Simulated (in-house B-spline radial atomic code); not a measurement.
The outermost shell (largest non-relativistic mean radius) with and without relativity; Dirac values are averaged over j. Computed with an all-electron radial atomic-structure program (B-spline basis): non-relativistic Hartree-Fock and Dirac-Hartree-Fock, averages of the configuration (point nuclei without relativity, finite nuclei with it).

For ions that NIST doesn't list, the configuration is carried over from the isoelectronic series.

```json
{"ion": "Cl+", "configuration": "[Ne] 3s2 3p4", "outermost shell": "3p", "radius non-relativistic (bohr)": "1.7126", "radius Dirac (bohr)": "1.7118", "radius change (%)": "-0.046966", "level non-relativistic (eV)": "-25.157", "level Dirac (eV)": "-25.144", "spin-orbit splitting (eV)": "0.15055"}
{"ion": "K+", "configuration": "[Ne] 3s2 3p6", "outermost shell": "3p", "radius non-relativistic (bohr)": "1.4313", "radius Dirac (bohr)": "1.4301", "radius change (%)": "-0.083331", "level non-relativistic (eV)": "-31.852", "level Dirac (eV)": "-31.84", "spin-orbit splitting (eV)": "0.29926"}
{"ion": "Ti+", "configuration": "[Ar] 3d2 4s1", "outermost shell": "4s", "radius non-relativistic (bohr)": "3.3466", "radius Dirac (bohr)": "3.3257", "radius change (%)": "-0.624", "level non-relativistic (eV)": "-12.699", "level Dirac (eV)": "-12.785", "spin-orbit splitting (eV)": "-"}
{"ion": "V+", "configuration": "[Ar] 3d4", "outermost shell": "3d", "radius non-relativistic (bohr)": "1.4884", "radius Dirac (bohr)": "1.4976", "radius change (%)": "0.615", "level non-relativistic (eV)": "-14.796", "level Dirac (eV)": "-14.687", "spin-orbit splitting (eV)": "0.053819"}
{"ion": "Cu+", "configuration": "[Ar] 3d10", "outermost shell": "3d", "radius non-relativistic (bohr)": "0.97763", "radius Dirac (bohr)": "0.98284", "radius change (%)": "0.53254", "level non-relativistic (eV)": "-22.045", "level Dirac (eV)": "-21.846", "spin-orbit splitting (eV)": "0.36019"}
{"ion": "Rh+", "configuration": "[Kr] 4d8", "outermost shell": "4d", "radius non-relativistic (bohr)": "1.5075", "radius Dirac (bohr)": "1.5228", "radius change (%)": "1.013", "level non-relativistic (eV)": "-19.570", "level Dirac (eV)": "-19.215", "spin-orbit splitting (eV)": "0.44504"}
{"ion": "Xe+", "configuration": "[Kr] 4d10 5s2 5p5", "outermost shell": "5p", "radius non-relativistic (bohr)": "2.2217", "radius Dirac (bohr)": "2.1975", "radius change (%)": "-1.089", "level non-relativistic (eV)": "-21.395", "level Dirac (eV)": "-21.484", "spin-orbit splitting (eV)": "1.5081"}
{"ion": "Eu+", "configuration": "[Xe] 4f7 6s1", "outermost shell": "6s", "radius non-relativistic (bohr)": "4.3049", "radius Dirac (bohr)": "4.0876", "radius change (%)": "-5.047", "level non-relativistic (eV)": "-9.889", "level Dirac (eV)": "-10.422", "spin-orbit splitting (eV)": "-"}
{"ion": "Po+", "configuration": "[Xe] 4f14 5d10 6s2 6p3", "outermost shell": "6p", "radius non-relativistic (bohr)": "2.7169", "radius Dirac (bohr)": "2.6278", "radius change (%)": "-3.2804", "level non-relativistic (eV)": "-16.544", "level Dirac (eV)": "-16.853", "spin-orbit splitting (eV)": "2.9778"}
{"ion": "Ra+", "configuration": "[Rn] 7s1", "outermost shell": "7s", "radius non-relativistic (bohr)": "4.9891", "radius Dirac (bohr)": "4.5165", "radius change (%)": "-9.4733", "level non-relativistic (eV)": "-8.565", "level Dirac (eV)": "-9.4937", "spin-orbit splitting (eV)": "-"}
{"ion": "Ac+", "configuration": "[Rn] 7s2", "outermost shell": "7s", "radius non-relativistic (bohr)": "4.521", "radius Dirac (bohr)": "4.1095", "radius change (%)": "-9.1009", "level non-relativistic (eV)": "-9.679", "level Dirac (eV)": "-10.698", "spin-orbit splitting (eV)": "-"}
{"ion": "Es+", "configuration": "[Rn] 5f11 7s1", "outermost shell": "7s", "radius non-relativistic (bohr)": "4.4328", "radius Dirac (bohr)": "3.7483", "radius change (%)": "-15.441", "level non-relativistic (eV)": "-9.627", "level Dirac (eV)": "-11.468", "spin-orbit splitting (eV)": "-"}
{"ion": "Cn+", "configuration": "[Rn] 5f14 6d10 7s1", "outermost shell": "7s", "radius non-relativistic (bohr)": "3.2944", "radius Dirac (bohr)": "2.3741", "radius change (%)": "-27.937", "level non-relativistic (eV)": "-13.290", "level Dirac (eV)": "-21.268", "spin-orbit splitting (eV)": "-"}
{"ion": "Fl+", "configuration": "[Rn] 5f14 6d10 7s2 7p1", "outermost shell": "7p", "radius non-relativistic (bohr)": "3.4295", "radius Dirac (bohr)": "3.1717", "radius change (%)": "-7.5182", "level non-relativistic (eV)": "-12.317", "level Dirac (eV)": "-13.181", "spin-orbit splitting (eV)": "5.2775"}
```

Time and hardware: 28 timed runs behind this needed 0.03 to 3.4 s of wall time each (median 0.58 s), on one thread (processor not recorded).
